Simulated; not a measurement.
Kinetic energies: the exact non-interacting value of the Kohn-Sham orbitals and orbital-free approximations, in hartree. Species: Zr4+ [Kr]; Po4+ [Hg]; K [Ar] 4s1; Cl7+ [Ne]. All-electron calculation, non-relativistic Kohn-Sham, exchange-only B88, spin-polarised, spherical densities, point nucleus. Program: a radial shooting solver on a logarithmic mesh with Libxc functionals. Every spin shell is full or empty, so the densities are truly spherical. Functionals are evaluated on that one density, not self-consistently.

\begin{tabular}{lrrrr}
functional & Zr4+ & Po4+ & K & Cl7+ \\ \hline
exact & 3536.29 & 20673.6 & 599.148 & 444.711 \\
Thomas-Fermi & 3335.9 & 19736 & 557.25 & 413.14 \\
von Weizsacker & 1584.7 & 7200.5 & 344.49 & 275.19 \\
TF + vW & 4920.6 & 26937 & 901.74 & 688.33 \\
TF + vW/9 & 3512.0 & 20536 & 595.53 & 443.71 \\
TF + vW/5 & 3652.9 & 21176 & 626.15 & 468.18 \\
LC94 & 3538.8 & 20680 & 599.88 & 446.55 \\
APBEK & 3541.2 & 20685 & 600.60 & 447.02 \\
revAPBEK & 3548.3 & 20713 & 602.53 & 448.68 \\
Perdew 92 & 3512.3 & 20538 & 595.60 & 443.78 \\
Thakkar & 3519.0 & 20512 & 598.24 & 445.60 \\
Pearson & 3501.2 & 20505 & 590.71 & 438.60 \\
LKT & 4277.6 & 23906 & 769.79 & 586.31 \\
DePristo-Kress & 3534.3 & 20635 & 599.45 & 446.55 \\
Ernzerhof & 3523.4 & 20578 & 598.78 & 447.32 \\
\end{tabular}

Time and hardware: 4 timed runs behind this took 0.08 to 0.26 s of wall time each, on one thread (processor not recorded).
